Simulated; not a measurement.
Reaction (substitution at a C–O bond): `C=C=C(C)OC` + HI → `C=C=C(C)I` + CH₃OH

Calculated with an electronic-structure code (gas phase, PBE0-D4/def2-TZVP geometries, no zero-point term in ΔE). CCSD(T)/CBS is the MP2 limit (def2-TZVPP, def2-QZVPP) plus CCSD(T) − MP2 in def2-TZVPP, frozen cores. This one scheme is used for every species. DFT in def2-TZVPP. B3LYP here is the variant with VWN-RPA as its local correlation; programs differ in this. def2 core potentials past Kr. For I outer-core shells are correlated without core-valence functions, which leaves a few kJ/mol of doubt a bond. One conformer a species, not always the lowest.

(1) Is it downhill or uphill in electronic energy at CCSD(T)/CBS, and by how much? (An estimate is asked.)

(2) What do these levels give: PBE-D4, PBE0-D4, B3LYP-D4, ωB97M-V, B2PLYP, r2SCAN, MP2/def2-TZVPP, CCSD/def2-TZVPP, CCSD(T)/def2-TZVPP, SCS-MP2/def2-QZVPP, MP2/CBS(def2), CCSD/CBS(def2)? (Estimate.)

Largest T1 diagnostic among the species: 0.012.

## Answers

(1) The calculation gave: Downhill: ΔE = -36.8 kJ/mol.

(2) The program gave: PBE-D4 -30.4, PBE0-D4 -28.6, B3LYP-D4 -28.9, ωB97M-V -24.2, B2PLYP -31.8, r2SCAN -27.5, MP2/def2-TZVPP -44.0, CCSD/def2-TZVPP -27.6, CCSD(T)/def2-TZVPP -30.0, SCS-MP2/def2-QZVPP -42.9, MP2/CBS(def2) -50.8, CCSD/CBS(def2) -34.4 kJ/mol.

In def2-TZVPP, CCSD(T) changes the Hartree–Fock value by −11.3 kJ/mol (the triples alone add −2.4 kJ/mol) and MP2 changes it by −25.3 kJ/mol.

Wall-clock times of runs on species here (2 to 14 atoms): PBE-D4/def2-TZVPP single point (4 runs), 0.4 to 2.6 s each; B3LYP-D4/def2-TZVPP single point (4 runs), 0.4 to 6.5 s each; PBE0-D4/def2-TZVP relaxation (4 runs), 2 to 54 s each; CCSD(T)/def2-TZVPP single point (4 runs), 0.8 s to 9.2 min each. They ran on 2 to 4 threads of Arm Neoverse V1 or Intel Xeon Platinum 8488C (where recorded). Some hosts were shared, and the program was a development build.
